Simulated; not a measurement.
Reactions of AsFH4Sn, SMILES `[F][SnH2][AsH2]`.

Computed with an electronic-structure code on PBE0-D4/def2-TZVP structures; ΔE is electronic, products minus reactants. CBS: MP2 limit from def2 TZ/QZ plus the TZ coupled-cluster correction, frozen cores. This one scheme is used for every species. Functionals use def2-TZVPP. B3LYP here is the variant with VWN-RPA as its local correlation; programs differ in this. def2 core potentials past Kr. For As, I, Sn outer-core shells are correlated without core-valence functions, which leaves a few kJ/mol of doubt a bond. Scalar relativity is left out up to krypton. One conformer a species, not always the lowest.

```
                                                             reaction  B3LYP-D4 (kJ/mol)  MP2/CBS(def2) (kJ/mol)  PBE0-D4 (kJ/mol)  ωB97X-V (kJ/mol)
           `[F][SnH2][AsH2]` + propene → `C=C[CH2][SnH2][F]` + arsine                 72                      69                74                68
          `[F][SnH2][AsH2]` + `CSCF` → `F[CH2][SnH2][F]` + `CS[AsH2]`                 46                      50                50                46
                    `[F][SnH2][AsH2]` + NH₃ → `N[AsH2]` + `[F][SnH3]`                104                     116               108                95
`[F][SnH2][AsH2]` + `BC[SiH2]F` → `F[SiH2][CH2][SnH2][F]` + `B[AsH2]`                 63                      51                60                54
  `[F][SnH2][AsH2]` + `FBC[SiH3]` → `[SiH3]CB[AsH2]` + `[F][SnH2][F]`                128                     121               126               120
          `[F][SnH2][AsH2]` + silanol → `[SiH3]O[AsH2]` + `[F][SnH3]`                 85                     101                95                79
                   `[F][SnH2][AsH2]` + H₂O → `[OH][SnH2][F]` + arsine                 33                      39                41                25
`[F][SnH2][AsH2]` + `C=C[SiH2]I` → `C=C[SiH2][AsH2]` + `[F][SnH2][I]`                  5                       7                 4                 3
```

Give the CCSD(T)/CBS values in the same order. (Best estimate.)

The program gave: 68, 48, 110, 50, 121, 94, 35, 5 kJ/mol.

Largest T1 diagnostic: 0.014, for `[F][SnH2][F]`.

Wall-clock times of runs on species here (3 to 12 atoms): PBE0-D4/def2-TZVPP single point (23 runs), 0.2 to 6 s each on 2 to 4 threads; wB97X-V/def2-TZVPP single point (23 runs), 0.5 to 17 s each on 2 to 4 threads; PBE0-D4/def2-TZVP relaxation (23 runs), 0.8 s to 1.7 min each on 2 to 4 threads, plus one NVIDIA H100 GPU for one of the runs; PBE0-D4/def2-TZVP vibrational analysis (21 runs), 0.8 s to 3.5 min each on 2 to 4 threads. They ran on various AMD EPYC, Arm Neoverse and Intel Xeon processors (where recorded). Some hosts and some GPUs were shared, and the program was a development build.
